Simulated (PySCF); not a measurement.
Level of theory: PBE0-D3(BJ)/def2-TZVP run with PySCF.

```python
import json, numpy as np
from pyscf import gto, dft
from fastk import lowrank_exchange
atoms = """
C      1.704345    -0.935051    -0.263789
Al     0.003072     0.002426    -0.014829
C     -1.673285    -1.008400     0.040640
C     -0.027841     1.947610     0.208719
H      1.617264    -1.783003    -0.949590
H      2.048811    -1.346684     0.693192
H      2.499894    -0.280154    -0.629459
H     -1.623363    -1.946844    -0.518257
H     -2.520990    -0.429595    -0.337694
H     -1.916880    -1.272322     1.077422
H     -0.865421     2.287535     0.824465
H      0.897139     2.337405     0.642938
H     -0.142860     2.433216    -0.768672
"""
def scf(charge, spin, dm0=None):
    mol = gto.M(atom=atoms, basis='def2-tzvp', ecp={}, charge=charge, spin=spin, verbose=4, max_memory=5040)
    mf = dft.KS(mol, xc='pbe0').density_fit(auxbasis="def2-universal-jkfit")
    mf.disp = 'd3bj'
    mf.grids.level = 3
    mf.conv_tol = 1e-8
    mf.max_cycle = 60
    mf.kernel(dm0)
    if not mf.converged:
        mf = mf.newton().run(mf.mo_coeff, mf.mo_occ).undo_soscf()
    return mf
mf = scf(0, 0)
lowrank_exchange(mf)  # same exchange matrices as the stock routine, built faster for response steps
e, occ = np.ravel(mf.mo_energy), np.ravel(mf.mo_occ)
ev = 27.211386245988
occupied, empty = np.sort(e[occ > 0]) * ev, np.sort(e[occ == 0]) * ev
print("highest occupied levels (eV):", np.round(occupied[-6:], 3))
print("lowest empty levels (eV):", np.round(empty[:6], 3))
res = dict(converged=bool(mf.converged), energy=mf.e_tot, dispersion=float(mf.get_dispersion()) if mf.do_disp() else 0.0, nlc=bool(mf.do_nlc()), nao=mf.mol.nao, cycles=mf.cycles,
           occupied=occupied[-8:].tolist(), empty=empty[:8].tolist(), dipole=mf.dip_moment().tolist(), s2=float(mf.spin_square()[0]),
           mulliken=mf.mulliken_pop(verbose=3)[1].tolist(), meta_lowdin=mf.mulliken_meta(verbose=3)[1].tolist())
mf.grids = dft.gen_grid.Grids(mf.mol).set(level=1).build()  # coarser grid for the response steps
for singlet, n in ((True, 6), (False, 3)):
    td = mf.TDA(); td.singlet = singlet; td.nstates = n; td.conv_tol = 1e-4; td.kernel(); td.analyze(verbose=3)
    res["singlets" if singlet else "triplets"] = dict(e=(td.e * ev).tolist(), converged=np.ravel(td.converged).tolist(), f=td.oscillator_strength().tolist() if singlet else None)
dm = mf.make_rdm1()
res["vertical"] = []
for charge, spin in [(1, 1)]:
    ion = scf(charge, spin, np.array([dm / 2, dm / 2]) if dm.ndim == 2 else dm.sum(0))
    res["vertical"].append(dict(charge=charge, spin=spin, energy=ion.e_tot, converged=bool(ion.converged), s2=float(ion.spin_square()[0]), homo=float(np.ravel(ion.mo_energy)[np.ravel(ion.mo_occ) > 0].max() * ev)))
json.dump(res, open("result.json", "w"))
```

Output (fastk is a local helper that only speeds up exchange builds; the second block of atomic charges is the meta-Löwdin one):

```
nuclear repulsion = 151.179644554368
number of shells = 82
number of NR pGTOs = 273
number of NR cGTOs = 184
basis = def2-tzvp
ecp = {}

******** <class 'pyscf.df.df_jk.DFRKS'> ********
method = DFRKS
initial guess = minao
damping factor = 0
level_shift factor = 0
DIIS = <class 'pyscf.scf.diis.CDIIS'>
diis_start_cycle = 1
diis_space = 8
diis_damp = 0
SCF conv_tol = 1e-08
SCF conv_tol_grad = None
SCF max_cycles = 60
direct_scf = False
XC library pyscf.dft.libxc version 7.1.2
    S. Lehtola, C. Steigemann, M. J. T. Oliveira, and M. A. L. Marques,  SoftwareX 7, 1–5 (2018)
XC functionals = pbe0
    C. Adamo and V. Barone,  J. Chem. Phys. 110, 6158 (1999)
    M. Ernzerhof and G. E. Scuseria,  J. Chem. Phys. 110, 5029 (1999)
radial grids:
    Treutler-Ahlrichs [JCP 102, 346 (1995); DOI:10.1063/1.469408] (M4) radial grids

becke partition: Becke, JCP 88, 2547 (1988); DOI:10.1063/1.454033
grids dens level: 3
symmetrized grids: False
small_rho_cutoff = 0
Initial guess from minao.
tot grids = 149808
******** <class 'pyscf.df.df.DF'> ********
auxbasis = def2-universal-jkfit
Calc dispersion correction with DFTD3.
Parameters: xc=pbe0, version=d3bj, atm=False
init E= -361.790241572636
  HOMO = -0.337649714398142  LUMO = -0.0590421642872216  gap/eV = 7.58130
cycle= 1 E= -361.877416382307  delta_E= -0.0872  |g|= 0.606  |ddm|= 2.41
  HOMO = -0.197294244661804  LUMO = 0.0104090559540602  gap/eV = 5.65189
cycle= 2 E= -361.852437342696  delta_E= 0.025  |g|= 0.674  |ddm|= 0.992
  HOMO = -0.278822376778565  LUMO = -0.0153118823625462  gap/eV = 7.17049
cycle= 3 E= -361.971507135978  delta_E= -0.119  |g|= 0.0115  |ddm|= 0.545
  HOMO = -0.275826750469069  LUMO = -0.0119683611762191  gap/eV = 7.17995
cycle= 4 E= -361.97154283594  delta_E= -3.57e-05  |g|= 0.00557  |ddm|= 0.0232
  HOMO = -0.276700452844371  LUMO = -0.0128085061692005  gap/eV = 7.18087
cycle= 5 E= -361.971550065277  delta_E= -7.23e-06  |g|= 0.00053  |ddm|= 0.00561
  HOMO = -0.27671301643735  LUMO = -0.0127906134632774  gap/eV = 7.18169
cycle= 6 E= -361.971550150455  delta_E= -8.52e-08  |g|= 0.000104  |ddm|= 0.000742
  HOMO = -0.276716349822407  LUMO = -0.0127881027845618  gap/eV = 7.18185
cycle= 7 E= -361.971550152586  delta_E= -2.13e-09  |g|= 3.76e-05  |ddm|= 9.06e-05
  HOMO = -0.276704686772603  LUMO = -0.0127809081058388  gap/eV = 7.18173
Extra cycle  E= -361.971550152497  delta_E= 8.96e-11  |g|= 4.28e-05  |ddm|= 6.03e-05
converged SCF energy = -361.971550152497
highest occupied levels (eV): [-10.678 -10.658 -10.49  -10.347  -7.532  -7.53 ]
lowest empty levels (eV): [-0.348  0.318  1.706  1.712  2.579  2.944]
Calc dispersion correction with DFTD3.
Parameters: xc=pbe0, version=d3bj, atm=False
Dipole moment(X, Y, Z, Debye):  0.00173, -0.00040, -0.00025
 ** Mulliken atomic charges  **
charge of    0C =     -0.62106
charge of    1Al =      0.62306
charge of    2C =     -0.62259
charge of    3C =     -0.61873
charge of    4H =      0.13760
charge of    5H =      0.13475
charge of    6H =      0.14047
charge of    7H =      0.13859
charge of    8H =      0.14035
charge of    9H =      0.13421
charge of   10H =      0.13987
charge of   11H =      0.13972
charge of   12H =      0.13376
 ** Mulliken atomic charges  **
charge of    0C =     -0.67649
charge of    1Al =      0.88681
charge of    2C =     -0.67666
charge of    3C =     -0.67642
charge of    4H =      0.12614
charge of    5H =      0.12973
charge of    6H =      0.12520
charge of    7H =      0.12518
charge of    8H =      0.12607
charge of    9H =      0.12958
charge of   10H =      0.12580
charge of   11H =      0.12554
charge of   12H =      0.12953
tot grids = 44144

******** <class 'pyscf.tdscf.rks.TDA'> for <class 'pyscf.df.df_jk.DFRKS'> ********
nstates = 6 singlet
deg_eia_thresh = 1.000e-03
wfnsym = None
conv_tol = 0.0001
eigh lindep = 1e-12
eigh level_shift = 0
eigh max_cycle = 100

Excitation energies (eV)
[5.67695005 5.67989307 6.75570351 6.76201757 8.03831451 8.07271344]

** Singlet excitation energies and oscillator strengths **
Excited State   1:      5.67695 eV    218.40 nm  f=0.0001
Excited State   2:      5.67989 eV    218.29 nm  f=0.0001
Excited State   3:      6.75570 eV    183.53 nm  f=0.1322
Excited State   4:      6.76202 eV    183.35 nm  f=0.1404
Excited State   5:      8.03831 eV    154.24 nm  f=0.0004
Excited State   6:      8.07271 eV    153.58 nm  f=0.0066

******** <class 'pyscf.tdscf.rks.TDA'> for <class 'pyscf.df.df_jk.DFRKS'> ********
nstates = 3 triplet
deg_eia_thresh = 1.000e-03
wfnsym = None
conv_tol = 0.0001
eigh lindep = 1e-12
eigh level_shift = 0
eigh max_cycle = 100

Excitation energies (eV)
[5.34590362 5.34787415 6.26257169]

** Triplet excitation energies and oscillator strengths **
Excited State   1:      5.34590 eV    231.92 nm  f=0.0000
Excited State   2:      5.34787 eV    231.84 nm  f=0.0000
Excited State   3:      6.26257 eV    197.98 nm  f=0.0000

nuclear repulsion = 151.179644554368
number of shells = 82
number of NR pGTOs = 273
number of NR cGTOs = 184
basis = def2-tzvp
ecp = {}

******** <class 'pyscf.df.df_jk.DFUKS'> ********
method = DFUKS
initial guess = minao
damping factor = 0
level_shift factor = 0
DIIS = <class 'pyscf.scf.diis.CDIIS'>
diis_start_cycle = 1
diis_space = 8
diis_damp = 0
SCF conv_tol = 1e-08
SCF conv_tol_grad = None
SCF max_cycles = 60
direct_scf = False
number electrons alpha = 20  beta = 19
XC library pyscf.dft.libxc version 7.1.2
    S. Lehtola, C. Steigemann, M. J. T. Oliveira, and M. A. L. Marques,  SoftwareX 7, 1–5 (2018)
XC functionals = pbe0
    C. Adamo and V. Barone,  J. Chem. Phys. 110, 6158 (1999)
    M. Ernzerhof and G. E. Scuseria,  J. Chem. Phys. 110, 5029 (1999)
radial grids:
    Treutler-Ahlrichs [JCP 102, 346 (1995); DOI:10.1063/1.469408] (M4) radial grids

becke partition: Becke, JCP 88, 2547 (1988); DOI:10.1063/1.454033
grids dens level: 3
symmetrized grids: False
small_rho_cutoff = 0
tot grids = 149808
******** <class 'pyscf.df.df.DF'> ********
auxbasis = def2-universal-jkfit
Calc dispersion correction with DFTD3.
Parameters: xc=pbe0, version=d3bj, atm=False
init E= -361.971550152497
  alpha nocc = 20  HOMO = -0.276715821196181  LUMO = -0.0127849689064199

WARN: beta  nocc = 19  HOMO -0.276781740185068 >= LUMO -0.276715821196179

WARN: HOMO -0.276715821196181 >= LUMO -0.276715821196179

cycle= 1 E= -361.576791720018  delta_E= 0.395  |g|= 0.243  |ddm|= 0.44
  alpha nocc = 20  HOMO = -0.505383420655068  LUMO = -0.253627878889773
  beta  nocc = 19  HOMO = -0.511019198680572  LUMO = -0.496893337586069
  HOMO = -0.505383420655  LUMO = -0.496893337586  gap/eV = 0.23103
cycle= 2 E= -361.449577095418  delta_E= 0.127  |g|= 0.515  |ddm|= 0.763
  alpha nocc = 20  HOMO = -0.538447141629163  LUMO = -0.230255796956119
  beta  nocc = 19  HOMO = -0.491519479729892  LUMO = -0.459329320767974
  HOMO = -0.49151947973  LUMO = -0.459329320768  gap/eV = 0.87594
cycle= 3 E= -361.60174108992  delta_E= -0.152  |g|= 0.176  |ddm|= 0.646
  alpha nocc = 20  HOMO = -0.501456517351301  LUMO = -0.215100226660272
  beta  nocc = 19  HOMO = -0.460308720177002  LUMO = -0.44112645281698
  HOMO = -0.460308720177  LUMO = -0.441126452817  gap/eV = 0.52198
cycle= 4 E= -361.61834394179  delta_E= -0.0166  |g|= 0.0559  |ddm|= 0.114
  alpha nocc = 20  HOMO = -0.486072771252768  LUMO = -0.210670634551651
  beta  nocc = 19  HOMO = -0.458707356639035  LUMO = -0.430148647765083
  HOMO = -0.458707356639  LUMO = -0.430148647765  gap/eV = 0.77712
cycle= 5 E= -361.619046145998  delta_E= -0.000702  |g|= 0.0511  |ddm|= 0.0654
  alpha nocc = 20  HOMO = -0.482372091183429  LUMO = -0.210757002441806
  beta  nocc = 19  HOMO = -0.461438345476129  LUMO = -0.426297968221398
  HOMO = -0.461438345476  LUMO = -0.426297968221  gap/eV = 0.95622
cycle= 6 E= -361.62071212946  delta_E= -0.00167  |g|= 0.018  |ddm|= 0.0624
  alpha nocc = 20  HOMO = -0.481696387819529  LUMO = -0.212373092134278
  beta  nocc = 19  HOMO = -0.464331506304266  LUMO = -0.424542035097737
  HOMO = -0.464331506304  LUMO = -0.424542035098  gap/eV = 1.08273
cycle= 7 E= -361.620936187736  delta_E= -0.000224  |g|= 0.00603  |ddm|= 0.0173
  alpha nocc = 20  HOMO = -0.481776364549493  LUMO = -0.212166357867488
  beta  nocc = 19  HOMO = -0.465032495489783  LUMO = -0.424163471322892
  HOMO = -0.46503249549  LUMO = -0.424163471323  gap/eV = 1.11210
cycle= 8 E= -361.620969215292  delta_E= -3.3e-05  |g|= 0.00499  |ddm|= 0.0097
  alpha nocc = 20  HOMO = -0.481736523443512  LUMO = -0.212283027316094
  beta  nocc = 19  HOMO = -0.465250203324537  LUMO = -0.423897931340612
  HOMO = -0.465250203325  LUMO = -0.423897931341  gap/eV = 1.12525
cycle= 9 E= -361.621004002106  delta_E= -3.48e-05  |g|= 0.00493  |ddm|= 0.0124
  alpha nocc = 20  HOMO = -0.48232712170438  LUMO = -0.212212991811494
  beta  nocc = 19  HOMO = -0.46532207897193  LUMO = -0.423754170026058
  HOMO = -0.465322078972  LUMO = -0.423754170026  gap/eV = 1.13112
cycle= 10 E= -361.621039288925  delta_E= -3.53e-05  |g|= 0.00502  |ddm|= 0.0126
  alpha nocc = 20  HOMO = -0.48271833318363  LUMO = -0.212190643269324
  beta  nocc = 19  HOMO = -0.465305861411494  LUMO = -0.423774261140558
  HOMO = -0.465305861411  LUMO = -0.423774261141  gap/eV = 1.13013
cycle= 11 E= -361.621053202508  delta_E= -1.39e-05  |g|= 0.0049  |ddm|= 0.00462
  alpha nocc = 20  HOMO = -0.48225887431742  LUMO = -0.212230519590644
  beta  nocc = 19  HOMO = -0.465283173651464  LUMO = -0.423885928180269
  HOMO = -0.465283173651  LUMO = -0.42388592818  gap/eV = 1.12648
cycle= 12 E= -361.621027838554  delta_E= 2.54e-05  |g|= 0.00479  |ddm|= 0.00904
  alpha nocc = 20  HOMO = -0.482488977934558  LUMO = -0.212220744223956
  beta  nocc = 19  HOMO = -0.465306582975117  LUMO = -0.423791738445658
  HOMO = -0.465306582975  LUMO = -0.423791738446  gap/eV = 1.12968
cycle= 13 E= -361.621038825613  delta_E= -1.1e-05  |g|= 0.00488  |ddm|= 0.004
  alpha nocc = 20  HOMO = -0.484793635816644  LUMO = -0.212181638473801
  beta  nocc = 19  HOMO = -0.465543183313812  LUMO = -0.423506143333295
  HOMO = -0.465543183314  LUMO = -0.423506143333  gap/eV = 1.14389
cycle= 14 E= -361.621147363819  delta_E= -0.000109  |g|= 0.0045  |ddm|= 0.0372
  alpha nocc = 20  HOMO = -0.488154747544012  LUMO = -0.212639430617273
  beta  nocc = 19  HOMO = -0.471213162265425  LUMO = -0.417810396695742
  HOMO = -0.471213162265  LUMO = -0.417810396696  gap/eV = 1.45316
cycle= 15 E= -361.621084413141  delta_E= 6.3e-05  |g|= 0.0208  |ddm|= 0.191
  alpha nocc = 20  HOMO = -0.489544632190267  LUMO = -0.212215987536634
  beta  nocc = 19  HOMO = -0.466093462044274  LUMO = -0.423184642208852
  HOMO = -0.466093462044  LUMO = -0.423184642209  gap/eV = 1.16761
cycle= 16 E= -361.621321489156  delta_E= -0.000237  |g|= 0.00399  |ddm|= 0.123
  alpha nocc = 20  HOMO = -0.491127799565227  LUMO = -0.212353457646717
  beta  nocc = 19  HOMO = -0.468040268362248  LUMO = -0.421172413550494
  HOMO = -0.468040268362  LUMO = -0.42117241355  gap/eV = 1.27534
cycle= 17 E= -361.621388001741  delta_E= -6.65e-05  |g|= 0.00632  |ddm|= 0.0893
  alpha nocc = 20  HOMO = -0.492636752995882  LUMO = -0.212219769506873
  beta  nocc = 19  HOMO = -0.466075475904844  LUMO = -0.423207675804775
  HOMO = -0.466075475905  LUMO = -0.423207675805  gap/eV = 1.16649
cycle= 18 E= -361.621411764341  delta_E= -2.38e-05  |g|= 0.00248  |ddm|= 0.0181
  alpha nocc = 20  HOMO = -0.492504227273848  LUMO = -0.212258271768931
  beta  nocc = 19  HOMO = -0.46609562278541  LUMO = -0.423202962804083
  HOMO = -0.466095622785  LUMO = -0.423202962804  gap/eV = 1.16717
cycle= 19 E= -361.621411245069  delta_E= 5.19e-07  |g|= 0.00227  |ddm|= 0.0035
  alpha nocc = 20  HOMO = -0.49213099231612  LUMO = -0.212298320326902
  beta  nocc = 19  HOMO = -0.46667783908854  LUMO = -0.422574365328966
  HOMO = -0.466677839089  LUMO = -0.422574365329  gap/eV = 1.20012
cycle= 20 E= -361.621418351309  delta_E= -7.11e-06  |g|= 0.000484  |ddm|= 0.0159
  alpha nocc = 20  HOMO = -0.492166682465946  LUMO = -0.212302927753072
  beta  nocc = 19  HOMO = -0.466630787207702  LUMO = -0.422623505250922
  HOMO = -0.466630787208  LUMO = -0.422623505251  gap/eV = 1.19750
cycle= 21 E= -361.621418503598  delta_E= -1.52e-07  |g|= 0.000266  |ddm|= 0.0017
  alpha nocc = 20  HOMO = -0.492209676575531  LUMO = -0.212299119340141
  beta  nocc = 19  HOMO = -0.466575032338469  LUMO = -0.422681434611782
  HOMO = -0.466575032338  LUMO = -0.422681434612  gap/eV = 1.19441
cycle= 22 E= -361.621418557617  delta_E= -5.4e-08  |g|= 1.97e-05  |ddm|= 0.000333
  alpha nocc = 20  HOMO = -0.492214187210458  LUMO = -0.212298424979839
  beta  nocc = 19  HOMO = -0.466567814536436  LUMO = -0.422688714416704
  HOMO = -0.466567814536  LUMO = -0.422688714417  gap/eV = 1.19401
cycle= 23 E= -361.621418557821  delta_E= -2.04e-10  |g|= 1.09e-05  |ddm|= 8.06e-05
  alpha nocc = 20  HOMO = -0.492210480266955  LUMO = -0.212298837860821
  beta  nocc = 19  HOMO = -0.466568538808623  LUMO = -0.422688161421217
  HOMO = -0.466568538809  LUMO = -0.422688161421  gap/eV = 1.19405
Extra cycle  E= -361.621418557723  delta_E= 9.75e-11  |g|= 1.74e-05  |ddm|= 2.23e-05
converged SCF energy = -361.621418557723  <S^2> = 0.75827335  2S+1 = 2.0082563
```

Cost: very roughly 2.4 core-minutes.
